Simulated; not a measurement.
mer-FeBr3(NCMe)3 (C₆H₉Br₃FeN₃) was relaxed with PBE-D4 (def2-SVP) in these states: neutral doublet, neutral quartet. The geometries follow in no particular order.

A:

```xyz
22

Fe    0.174   -0.297    0.849
Br    2.259   -1.007   -0.273
Br   -2.060    0.651    1.309
Br    0.693   -1.117    3.111
N    -0.283    0.437   -1.190
C    -0.500    0.813   -2.273
C    -0.760    1.277   -3.625
H     0.079    1.002   -4.295
H    -0.879    2.378   -3.637
H    -1.692    0.820   -4.015
N    -0.599   -1.975    0.498
C    -1.057   -3.038    0.361
C    -1.614   -4.369    0.232
H    -1.469   -4.931    1.176
H    -1.114   -4.918   -0.591
H    -2.700   -4.311    0.014
N     0.978    1.333    1.334
C     1.491    2.308    1.713
C     2.135    3.501    2.222
H     2.476    3.330    3.264
H     1.427    4.353    2.215
H     3.013    3.761    1.598
```

B:

```xyz
22

Fe   -0.5990    0.3620    0.4753
Br    1.2154    0.7158    2.0459
Br   -2.1033   -0.1816   -1.3458
Br   -2.2596    1.3841    1.8324
N     0.7598   -0.4699   -0.6264
C     1.5849   -0.9688   -1.2818
C     2.6196   -1.5880   -2.0883
H     3.5848   -1.5847   -1.5424
H     2.7486   -1.0357   -3.0408
H     2.3489   -2.6366   -2.3252
N    -1.0085   -1.2502    1.3039
C    -1.3150   -2.2260    1.8645
C    -1.7324   -3.4108    2.5907
H    -2.5184   -3.1403    3.3258
H    -0.8777   -3.8547    3.1401
H    -2.1485   -4.1686    1.8966
N    -0.2816    2.0309   -0.2781
C    -0.1358    3.1050   -0.7088
C     0.0054    4.4583   -1.2126
H    -0.6833    5.1343   -0.6648
H    -0.2466    4.5016   -2.2915
H     1.0421    4.8240   -1.0688
```

Q: Judge from the bond lengths which geometry belongs to which state (an estimate).

A: A is the neutral quartet (Fe1–N5 2.214 Å, Fe1–Br4 2.462 Å, Fe1–Br2 2.472 Å); B is the neutral doublet (Fe1–N5 1.937 Å, Fe1–Br4 2.376 Å, Fe1–Br2 2.426 Å).

The name describes the doublet; other states may take another shape.

Time and hardware: of two timed runs behind this (PBE-D4/def2-SVP relaxation; inputs of 22 atoms), the shorter took 21 s of wall time and the longer 42 s, on one NVIDIA H100 GPU, with 2 threads of AMD EPYC 7R13. Launch command: `dft run in.yaml --threads 2 --pin off --events-out ev --progress --plain --max-ram 22528MiB --backend cuda --devices 0, --max-vram 18GiB`. The hosts and some GPUs were shared, so the times are rough. The program was a development build.
